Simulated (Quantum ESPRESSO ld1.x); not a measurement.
Md XL, configuration [Kr] 4d10 4f14 5s2 (the NIST ground configuration).

Method: Dirac Kohn-Sham, relativistic LDA (MacDonald-Vosko exchange, VWN5 correlation), spin-unpolarised, spherical densities, point nucleus; computed with ld1.x of Quantum ESPRESSO 7.5.

Energy parts (hartree):
| part | energy |
|---|---|
| total | -34970.95 |
| kinetic | 45658.41 |
| electron-nucleus | -89778.47 |
| Hartree | 9551.04 |
| exchange-correlation | -401.92 |

Orbitals (lengths in bohr, moments of r in powers of bohr; <r^-3> diverges for s and p1/2; r(max) is where P^2 peaks):
| orbital | occ. | eigenvalue (hartree) | <r^-3> | <r^2> | r(max) |
|---|---|---|---|---|---|
| 1s1/2 | 2 | -5379.8833 | - | 0.0001998 | 0.006788 |
| 2s1/2 | 2 | -1083.1250 | - | 0.002895 | 0.04195 |
| 2p1/2 | 2 | -1048.6327 | - | 0.001953 | 0.02908 |
| 2p3/2 | 4 | -825.6407 | 49340 | 0.003105 | 0.03922 |
| 3s1/2 | 2 | -317.1410 | - | 0.01876 | 0.1190 |
| 3p1/2 | 2 | -301.6854 | - | 0.01669 | 0.1095 |
| 3p3/2 | 4 | -248.7231 | 12830 | 0.02263 | 0.1293 |
| 3d3/2 | 4 | -225.6310 | 2317 | 0.01672 | 0.09849 |
| 3d5/2 | 6 | -215.4516 | 1681 | 0.01827 | 0.1036 |
| 4s1/2 | 2 | -118.7049 | - | 0.08380 | 0.2623 |
| 4p1/2 | 2 | -111.5669 | - | 0.08236 | 0.2573 |
| 4p3/2 | 4 | -96.6775 | 3694 | 0.1060 | 0.2938 |
| 4d3/2 | 4 | -85.7460 | 645.1 | 0.1014 | 0.2792 |
| 4d5/2 | 6 | -83.0504 | 455.4 | 0.1082 | 0.2891 |
| 4f5/2 | 6 | -68.6697 | 121.7 | 0.09364 | 0.2381 |
| 4f7/2 | 8 | -67.8864 | 112.6 | 0.09654 | 0.2423 |
| 5s1/2 | 2 | -59.1955 | - | 0.2917 | 0.5103 |

The highest occupied level is 5s1/2 at -1610.8 eV. Summed over all electrons, <r^2> = 4.089 bohr^2, which gives a Langevin (diamagnetic) susceptibility term of -3.24 x 10^-6 cm^3/mol. The density falls to 0.001 e/bohr^3 at r = 1.12 bohr. For comparison, the ionisation energy in NIST's Atomic Spectra Database is 1620 eV (theoretical). In exact Kohn-Sham theory the highest level is minus the ionisation energy, but local and semilocal functionals leave it too shallow, through self-interaction and a potential that decays too fast; potentials with the right tail come closer.

Cost: the run behind this took 0.76 s (wall time) on one thread of Intel Xeon at 2.6 GHz. The host was shared with other jobs, which can slow a run.
